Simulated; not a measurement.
Problem. Species: Am3+. Configuration: [Rn] 5f6. Method: scalar-relativistic Kohn-Sham, LDA (Slater exchange, Perdew-Wang correlation), spin-polarised, spherical densities, finite nucleus; open shells are filled with parallel spins first (spin-orbit coupling, left out, can overturn this in heavy ions); Fermi nuclear charge, rms radius 5.9048 fm; computed with a radial shooting solver on a logarithmic mesh with Libxc functionals. Some entries of the table are withheld. Estimate them.

orbital  occ.  eigenvalue (hartree)  <r^2> (bohr^2)
1s down     1             -4606.023       0.0002392
1s up       1             -4606.023       0.0002392
2s up       1             -872.8824        0.003558
2s down     1             -872.8811        0.003558
2p up       3             -717.8349        0.003232
2p down     3             -717.8337        0.003232
3s up       1             -223.4283         0.02279
3s down     1             -223.4041         0.02279
3p up       3             -180.7027         0.02473
3p down     3             -180.6776         0.02472
3d up       5             -145.2606         0.02064
3d down     5             -145.2403         0.02064
4s up       1             -58.70067          0.1045
4s down     1             -58.68266          0.1045
4p up       3             -44.75093          0.1229
4p down     3             -44.73424          0.1229
4d up       5             -31.29583          0.1335
4d down     5             -31.27750          0.1334
4f up       7             -17.25946          0.1301
4f down     7             -17.23379          0.1300
5s up       1             -14.02876          0.4385
5s down     1             -13.94768          0.4367
5p up       3              -9.63411          0.5605
5p down     3              -9.53226          0.5577
5d up       5              -5.16976          0.7699
5d down     5              -5.04935          0.7665
6s up       1              -2.90908             (1)
6s down     1              -2.79445             (2)
6p up       3              -1.83468           3.124
6p down     3              -1.74794           3.229
5f up       6              -1.14154           1.829
5f down     0              -1.02264           1.947

Solution. 
(1) 6s up <r^2> (bohr^2): 2.076
(2) 6s down <r^2> (bohr^2): 2.113

Time and hardware: the run behind this took 2.3 s of wall time on one thread (processor not recorded).
